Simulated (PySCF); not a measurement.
Job file and geometry (Å, from GFN2-xTB) of an NMR shielding run on `C(C)C[Si@@](Cl)(Br)CBr`, C$_{4}$H$_{9}$Br$_{2}$ClSi, GIAO PBE0/pcSseg-1 NMR shielding, non-relativistic, gas phase (PySCF 2.14.0, density-fitted response routines); density fitting, a coarse starting grid and PySCF grid level 2 are the driver's defaults:

```
$ OMP_NUM_THREADS=1 python probes_run.py task.json out

{"job": {"kind": "nmr", "xc": "PBE0", "basis": "pcSseg-1"}, "charge": 0, "multiplicity": 1}
C     -1.780913     0.135179     0.661466
C     -1.509702     0.120403    -0.836379
C     -0.077823     0.538684    -1.178678
Si     1.282613    -0.592264    -0.482969
Cl     0.800458    -2.560967    -0.584554
Br     3.117281    -0.223837    -1.699226
C      1.810036    -0.244900     1.327340
Br     1.662306     1.655274     1.777560
H     -1.203550    -0.637255     1.166689
H     -1.519564     1.101280     1.088515
H     -2.833730    -0.052748     0.858254
H     -2.196540     0.810486    -1.331166
H     -1.704226    -0.878417    -1.233332
H      0.025837     0.567856    -2.266408
H      0.083074     1.560715    -0.828749
H      2.849795    -0.514766     1.505870
H      1.187649    -0.772693     2.045856
```

Q: What does the program print?

A: 
```
coarse grid: 70360 points
cycle   1  E = -6054.2427512957  dE = -1.756e+00  |g| = 1.045e+00  |ddm| = 3.904e+00
cycle   2  E = -6054.2402611318  dE =  2.490e-03  |g| = 6.589e-01  |ddm| = 9.844e-01
cycle   3  E = -6054.3018668163  dE = -6.161e-02  |g| = 2.000e-01  |ddm| = 7.348e-01
cycle   4  E = -6054.3118205118  dE = -9.954e-03  |g| = 4.787e-02  |ddm| = 2.364e-01
cycle   5  E = -6054.3122100874  dE = -3.896e-04  |g| = 1.333e-02  |ddm| = 5.058e-02
cycle   6  E = -6054.3122569381  dE = -4.685e-05  |g| = 2.339e-03  |ddm| = 1.522e-02
cycle   7  E = -6054.3122582076  dE = -1.269e-06  |g| = 6.833e-04  |ddm| = 2.576e-03
final grid: 143000 points
cycle   8  E = -6054.3121658549  dE = -7.736e-08  |g| = 7.900e-04  |ddm| = 2.543e-03
cycle   9  E = -6054.3121658052  dE =  4.971e-08  |g| = 9.225e-04  |ddm| = 1.530e-03
cycle  10  E = -6054.3121659919  dE = -1.867e-07  |g| = 8.256e-05  |ddm| = 7.999e-04
cycle  11  E = -6054.3121659935  dE = -1.568e-09  |g| = 1.513e-05  |ddm| = 9.878e-05
cycle  12  E = -6054.3121659935  dE = -3.729e-11  |g| = 4.511e-06  |ddm| = 1.755e-05
converged SCF energy = -6054.3121659935

GIAO shielding tensors (ppm)
atom      isotropic    diamagn.    paramagn.     s11        s22        s33       span
  0 C      169.543     249.293     -79.750    157.797    164.599    186.232     28.435
  1 C      165.371     246.544     -81.173    157.828    165.287    172.999     15.172
  2 C      159.602     253.552     -93.950    137.018    156.009    185.780     48.762
  3 Si     301.729     874.769    -573.040    279.122    294.613    331.451     52.329
  4 Cl     884.890    1148.114    -263.224    791.604    898.550    964.516    172.913
  5 Br    2477.698    3124.251    -646.553   2277.708   2334.776   2820.611    542.903
  6 C      149.228     251.891    -102.663    131.368    148.280    168.034     36.666
  7 Br    2404.080    3122.681    -718.601   2077.153   2144.714   2990.374    913.221
  8 H       30.905      32.034      -1.129     27.223     31.865     33.627      6.403
  9 H       30.404      30.878      -0.474     25.436     30.903     34.872      9.435
 10 H       30.493      28.844       1.648     25.372     27.088     39.018     13.646
 11 H       30.001      29.460       0.541     24.035     28.045     37.923     13.888
 12 H       29.990      30.686      -0.696     25.598     29.268     35.105      9.508
 13 H       30.281      30.164       0.117     24.080     30.753     36.010     11.930
 14 H       29.445      31.328      -1.882     26.109     29.688     32.540      6.431
 15 H       28.414      28.088       0.326     22.584     27.927     34.730     12.146
 16 H       28.787      30.341      -1.554     22.472     28.535     35.355     12.883
```

Relativistic effects, spin–orbit coupling among them, are left out; they matter for Br and for the light atoms bonded to it.

Size and cost of the density-fitted run: 243 basis functions, 120 s wall time on 1 thread of an Arm Neoverse N1, shared host; peak memory 1.2 GiB.
